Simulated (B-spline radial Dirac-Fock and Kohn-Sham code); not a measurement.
# X-ray scattering factor of Md³⁰⁺

System: Md³⁰⁺, 1s2 2s2 2p6 3s2 3p6 3d10 4s2 4p6 4d10 4f14 5s2 5p6 5d3.

The run's input, task.json:

```json
{"items": [{
  "Z": 101,
  "q": 30,
  "cfg": [[1, 0, 2], [2, 0, 2], [2, 1, 6], [3, 0, 2], [3, 1, 6], [3, 2, 10], [4, 0, 2], [4, 1, 6], [4, 2, 10], [4, 3, 14], [5, 0, 2], [5, 1, 6], [5, 2, 3]],
  "A": 258,
  "rrms": 5.8921,
  "do": ["scatter"],
  "s": [0.0, 0.04, 0.05, 0.06, 0.08, 0.1, 0.12, 0.16, 0.2, 0.25, 0.32, 0.41, 0.52, 0.66, 0.84, 1.07, 1.37, 1.74, 2.21, 2.81, 3.58, 4.56, 5.8],
  "pz": [0, 0.1, 0.2, 0.3, 0.4, 0.5, 0.6, 0.8, 1.0, 1.2, 1.4, 1.6, 1.8, 2.0, 2.5, 3.0, 4.0, 5.0, 7.0, 10.0, 15.0, 20.0, 30.0, 40.0, 60.0, 100.0],
  "hv_scatter": [5000, 10000, 17479.3, 20000, 30000, 50000, 200000, 500000]
}]}
```

Launch: `python xray_run.py task.json out`

Model: Dirac-Fock densities. Program: a radial atomic solver. f₀ is the Fourier transform of the spherical electron density, S the Waller-Hartree incoherent function, and s = sin θ/λ.

```
s (Å⁻¹)      f₀       S
      0  71.000   0.000
   0.04  70.908   0.077
   0.05  70.856   0.121
   0.06  70.792   0.173
   0.08  70.632   0.307
    0.1  70.426   0.477
   0.12  70.176   0.682
   0.16  69.549   1.192
    0.2  68.758   1.823
   0.25  67.557   2.757
   0.32  65.529   4.275
   0.41  62.448   6.454
   0.52  58.215   9.257
   0.66  52.565  12.803
   0.84  45.633  17.150
   1.07  38.113  22.219
   1.37  30.650  27.728
   1.74  24.012  33.106
   2.21  18.370  38.866
   2.81  14.435  45.150
   3.58  11.675  51.284
   4.56   8.795  56.261
    5.8   6.253  60.228
```

f₀ starts at the number of electrons, 71, and has fallen to half at s ≈ 1.18 Å⁻¹. The sum of ⟨r²⟩ over the electrons is 7.850 bohr².

Values without a named source are computed, but for edge energies of neutral atoms, which are taken from tables.
